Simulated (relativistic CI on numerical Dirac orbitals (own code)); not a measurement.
**Rg³⁸⁺: q coefficients and field-shift factors**

Computed by Dirac-Coulomb-Breit CI, KLI orbitals optimised for each configuration, derivatives by finite differences, unscaled Slater integrals, QED left out (own radial code, finite nucleus).

Configuration list (outside the closed core [Kr] 4d10 4f14): 5s²5p⁶5d⁵, 5s²5p⁶5d⁴5f, 5s²5p⁴5d⁷, 5s²5p⁶5d⁴6s, 5s5p⁶5d⁶, 5s²5p⁶5d³6s², 5p⁶5d⁷, 5p⁶5d⁵6s². Levels of other configurations are missing.

With x = (α/α₀)² − 1 an excitation energy changes as ω = ω₀ + qx; K = 2q/ω₀ is the relative enhancement. Terms are leading LS components, so labels can repeat. The field-shift factor is F = δν/δ⟨r²⟩ for the transition from the lowest level.

Lowest level 5s²5p⁶5d⁵ ²D5/2.

```tsv
Level	ω₀ (cm⁻¹)	q (cm⁻¹)	F (GHz/fm²)
5s²5p⁶5d⁵ ⁶S5/2	263129	304600	110
5s²5p⁶5d⁵ ⁴G7/2	295658	302000	110
5s²5p⁶5d⁵ ⁴D3/2	297810	303500	108
5s²5p⁶5d⁵ ²H11/2	304624	300400	114
5s²5p⁶5d⁵ ²G9/2	316814	303200	112
5s²5p⁶5d⁵ ²D5/2	324924	305100	114
5s²5p⁶5d⁵ ²S1/2	335030	311800	113
5s²5p⁶5d⁵ ²F7/2	336465	303600	110
5s²5p⁶5d⁵ ²D3/2	382081	311600	120
5s²5p⁶5d⁵ ⁶S5/2	553152	606000	215
5s²5p⁶5d⁵ ⁴D7/2	579850	607500	217
5s²5p⁶5d⁵ ⁴G11/2	586229	605200	222
5s²5p⁶5d⁵ ⁴G9/2	588998	606200	219
5s²5p⁶5d⁵ ⁴D1/2	596167	608500	220
5s²5p⁶5d⁵ ⁴P3/2	600339	608900	219
5s²5p⁶5d⁵ ²I13/2	604330	604100	225
5s²5p⁶5d⁵ ²F5/2	605016	607100	220
5s²5p⁶5d⁵ ²H9/2	622361	607700	221
5s²5p⁶5d⁵ ²G7/2	628615	606300	223
5s²5p⁶5d⁵ ⁴F5/2	629263	607700	222
5s²5p⁶5d⁵ ²D3/2	631273	606000	215
5s²5p⁶5d⁵ ⁴P1/2	646120	608400	219
5s²5p⁶5d⁵ ²G7/2	650304	607400	225
```

At this charge energies of transitions that change n are usually good to better than 1 %, and those within a shell (Δn = 0) to a few per cent. Terms inside the open d or f shell come out 10 to 20 % too wide with unscaled integrals.

**Question.** Which transition from the lowest level has the largest |K|?

**Answer.** 5s²5p⁶5d⁵ ⁶S5/2 at 263129 cm⁻¹, K = 2.31.
